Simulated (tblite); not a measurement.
C5H3F2O2 (charge -1).
Numbering: `[CH:1]#[C:2][C@@H:3]([C:4](=[O:5])[O-:6])[CH:7]([F:8])[F:9]` (hydrogens: H10 on C1; H11 on C3; H12 on C7)

The geometry is computed with GFN2-xTB (gas phase).

(1) Give the optimised bond lengths and angles.

## Answers

(1) 
| bond | length (Å) |
| --- | --- |
| C1≡C2 | 1.200 |
| C2–C3 | 1.431 |
| C3–C4 | 1.676 |
| C4=O5 | 1.219 |
| C4–O6 | 1.223 |
| C3–C7 | 1.503 |
| C7–F8 | 1.382 |
| C7–F9 | 1.363 |
| C1–H10 | 1.049 |
| C3–H11 | 1.093 |
| C7–H12 | 1.100 |

A selection of angles:
| angle | degrees |
| --- | --- |
| C2–C1–H10 | 179.0 |
| C1–C2–C3 | 177.9 |
| C2–C3–C4 | 106.9 |
| C2–C3–C7 | 111.8 |
| C2–C3–H11 | 111.4 |
| C4–C3–C7 | 107.3 |
| C4–C3–H11 | 107.8 |
| C7–C3–H11 | 111.3 |
| C3–C4–O5 | 113.2 |
| C3–C4–O6 | 113.3 |
| O5–C4–O6 | 133.4 |
| C3–C7–F8 | 113.9 |
| C3–C7–F9 | 111.8 |
| C3–C7–H12 | 111.6 |
| F8–C7–F9 | 103.6 |
| F8–C7–H12 | 107.3 |
| F9–C7–H12 | 108.2 |

Dihedral angles: C2–C3–C4–O5 -97° (anticlinal); C2–C3–C7–F8 49° (synclinal).

C4 (carboxylate carbon) is planar (angles 133.4°, 113.3° and 113.2°, sum 360.0°, 0.00 Å off the plane of its three neighbours). Of the pairs four or more bonds apart, O6···H12 is among the closest relative to their van der Waals radii: 2.33 Å, 86 % of the sum of Bondi's values. The 4 C–C bonds span 1.200 Å (C1≡C2, drawn triple) to 1.676 Å (C3–C4, drawn single), a spread of 0.476 Å.

Point group: C1 (no symmetry element, even within 0.4 Å). Its GFN2-xTB frequencies are all real (lowest 47 cm⁻¹). 3 starts were optimised and ended at 0.00, 0.00 and 7.89 kcal/mol (GFN2-xTB); the lowest of these is shown.

One conformer stands for the species.

Wall times with 12 atoms in the input: GFN2-xTB harmonic vibrations run, 0.9 s; GFN2-xTB geometry optimisation, 0.92 s. They ran on one thread of Intel Xeon at 2.5 GHz. Each time covers all that its run computed. The hosts were shared with other jobs, which can slow a run.
